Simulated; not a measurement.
A nudged elastic band was laid between two geometries of H$_{4}$O$_{2}$Sn (7 atoms, charge 0, multiplicity 1).

Method: RKS PBE-D4/def2-SVP.

```
movable images  : 7
climbing image  : yes
spring          : 5.0 eV/Å²
optimiser       : quadratic models (default)
start path      : through a guess of the saddle point
force threshold : 0.05 eV/Å
iteration limit : 60
end points      : relaxed
```

Image 0:

```xyz
7
Properties=species:S:1:pos:R:3
Sn 0.216 -0.037 0.274
H 0.323 0.041 1.994
H 1.669 0.073 -0.649
O -1.079 1.446 -0.141
H -1.207 1.511 -1.107
O -0.570 -1.771 -0.376
H -1.398 -1.959 0.107
```

Image 8:

```xyz
7
Properties=species:S:1:pos:R:3
Sn -0.297 -1.110 -1.357
H 1.487 1.495 0.883
H 2.038 1.738 1.367
O -0.242 0.696 -0.441
H -0.953 0.714 0.235
O -1.876 -1.664 -0.200
H -2.203 -2.566 -0.384
```

Which bonds break or form, and what moves?

Bonds broken: Sn1–H2, Sn1–H3. Bonds formed: H2–H3. H4O2Sn becomes H2 + H2O2Sn.

What energy profile does the band end with?

It converged. The highest image is number 2 of 0 to 8, 231.3 kJ/mol above the first end and 282.2 kJ/mol above the last; the last end lies 51.0 kJ/mol below the first. The profile has 2 maxima (images 2, 6) with wells between them (image 5): this band takes more than one step, which may be the mechanism or a detour left from its start path. Neighbouring images differ by up to 2.8 eV, so the band resolves the path poorly. A vibrational analysis at the climbing image gives one clearly imaginary mode, 1211i cm⁻¹: a first-order saddle point. The orbitals stay closed-shell, which can raise the energy where a bond breaks towards radicals; this wasn't checked here.

| image | path coordinate (Å) | energy (kJ/mol) | Sn1–H2 (Å) | Sn1–H3 (Å) | H2–H3 (Å) |
| --- | --- | --- | --- | --- | --- |
| 0 | 0.00 | 0.0 | 1.72 | 1.73 | 2.97 |
| 1 | 1.27 | 11.2 | 1.73 | 1.70 | 2.80 |
| 2 | 2.53 | 231.3 | 2.00 | 1.73 | 1.55 |
| 3 | 3.81 | -34.8 | 2.95 | 2.90 | 0.77 |
| 4 | 5.08 | -46.2 | 3.05 | 3.41 | 0.77 |
| 5 | 6.35 | -50.5 | 3.59 | 4.20 | 0.77 |
| 6 | 7.62 | -46.1 | 3.40 | 3.89 | 0.77 |
| 7 | 8.89 | -50.0 | 3.54 | 4.17 | 0.77 |
| 8 | 10.16 | -51.0 | 3.87 | 4.58 | 0.77 |

What is the geometry of the highest image?


```xyz
7
Properties=species:S:1:pos:R:3
Sn 0.318 -0.107 -0.585
H 0.454 0.023 1.402
H 1.687 0.034 0.458
O -0.891 1.497 -0.828
H -1.560 1.480 -0.113
O -0.783 -1.808 -0.539
H -1.273 -1.816 0.307
```

The band took 42 iterations and of the order of 8 core-minutes.

Time of the run: 8 min on 1 thread of Arm Neoverse V2, on a shared host, peak memory 0.14 GiB.
